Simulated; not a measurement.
Task: Species: Pu27+. Configuration: [Kr] 4d10 4f14 5s2 5p5. All-electron calculation, Dirac Kohn-Sham, exchange-only PBE, spin-unpolarised, spherical densities, finite nucleus; open shells fill j = l - 1/2 first; Fermi nuclear charge, rms radius 5.8948 fm. Program: a radial shooting solver on a logarithmic mesh with Libxc functionals. Some entries of the table are withheld. Estimate them.

| orbital | occ. | eigenvalue (hartree) | r(max) (bohr) | <r> (bohr) |
|---|---|---|---|---|
| 1s1/2 | 2 | -4505.390 | 0.007818 | 0.01323 |
| 2s1/2 | 2 | (1) | 0.04699 | 0.05469 |
| 2p1/2 | 2 | -841.4605 | 0.03331 | 0.04412 |
| 2p3/2 | 4 | -684.8222 | 0.04250 | 0.05462 |
| 3s1/2 | 2 | -240.3678 | 0.1327 | 0.1424 |
| 3p1/2 | 2 | -227.1991 | 0.1226 | 0.1335 |
| 3p3/2 | 4 | -190.8211 | 0.1407 | 0.1523 |
| 3d3/2 | 4 | -169.7976 | 0.1080 | 0.1311 |
| 3d5/2 | 6 | -162.4900 | 0.1128 | 0.1366 |
| 4s1/2 | 2 | -80.53309 | 0.2942 | 0.3075 |
| 4p1/2 | 2 | -74.50458 | 0.2897 | 0.3050 |
| 4p3/2 | 4 | -64.77978 | 0.3243 | 0.3410 |
| 4d3/2 | 4 | -55.13135 | (2) | 0.3355 |
| 4d5/2 | 6 | -53.33378 | (3) | 0.3460 |
| 4f5/2 | 6 | -40.65495 | 0.2701 | 0.3295 |
| 4f7/2 | 8 | -40.16660 | 0.2742 | 0.3344 |
| 5s1/2 | 2 | -35.74901 | 0.5913 | 0.6034 |
| 5p1/2 | 2 | -33.20518 | 0.6023 | 0.6170 |
| 5p3/2 | 3 | -30.31695 | 0.6617 | 0.6732 |
| 5d3/2 | 0 | -26.34245 | 0.6881 | 0.7049 |
| 5d5/2 | 0 | -25.81924 | 0.7045 | 0.7201 |
| 6s1/2 | 0 | -20.38617 | 1.050 | 1.023 |

Result: 
(1) 2s1/2 eigenvalue (hartree): -869.9443
(2) 4d3/2 r(max) (bohr): 0.3112
(3) 4d5/2 r(max) (bohr): 0.3209

The run behind this took 0.19 s of wall time on one thread (processor not recorded).
